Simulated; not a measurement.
Ideal-gas functions of `[CH3][Sn]([OH])[F]` radical at 800 K and 1 bar, from a frequency run at PBE0-D4/def2-TZVP.

Molar mass 169.75 g/mol, point group C1 (symmetry number 1), electronic degeneracy 2, moments of inertia 110.803, 124.223, 180.265 u Å². Harmonic wavenumbers (cm⁻¹, unscaled): 34, 120, 140, 157, 257, 465, 580, 607, 712, 738, 805, 1148, 1428, 1440, 3071, 3185, 3201, 3878.

Use S(trans) = R[1.5 ln M + 2.5 ln T − 1.1517]; rotational temperatures θ = 24.2544 K / I; S(rot) = R[ln(√π/σ · √(T³/θAθBθC)) + 1.5]; for each mode x = 1.438777 ν̃/T, S = R[x/(eˣ − 1) − ln(1 − e⁻ˣ)] and H = RT x/(eˣ − 1); 1 cm⁻¹ = 0.0119627 kJ/mol; R = 8.31446 J/(mol·K).

**Question.** By hand: the entropy, in J/(mol·K).

**Answer.** Translation 193.4. Rotation: θ = 0.2189, 0.1952, 0.1345 K, giving 122.0. Vibration, mode by mode: 31.55, 21.08, 19.80, 18.86, 14.80, 10.04, 8.33, 7.99, 6.80, 6.55, 5.93, 3.62, 2.44, 2.40, 0.22, 0.18, 0.18, 0.06, in all 160.8. Electronic 5.8. Sum 482.0 J/(mol·K).

**Question.** By hand: H − E and G − E in kJ/mol, counted from the electronic energy.

**Answer.** Zero-point energy ½ × 21966 × 0.0119627 = 131.4; thermal vibration 55.6; translation, rotation and pV give 4 RT = 26.6. H − E = 213.6 kJ/mol, and G − E = 213.6 − 800 × 482.0/1000 = -172.0 kJ/mol.

Vibration gives 33 % of the entropy, 72.4 J/(mol·K) of it from the modes under 150 cm⁻¹: soft modes count most, and the harmonic formula is weakest for them. The sum counts one conformer and one mirror image; others add a mixing term.

Wall times of runs on this molecule (8 atoms): PBE0-D4/def2-TZVP relaxation, 40 s; PBE0-D4/def2-TZVP vibrational analysis, 67 s. They ran on 4 threads of Intel Xeon 6975P-C. The hosts were shared, so the times are rough. The program was a development build.
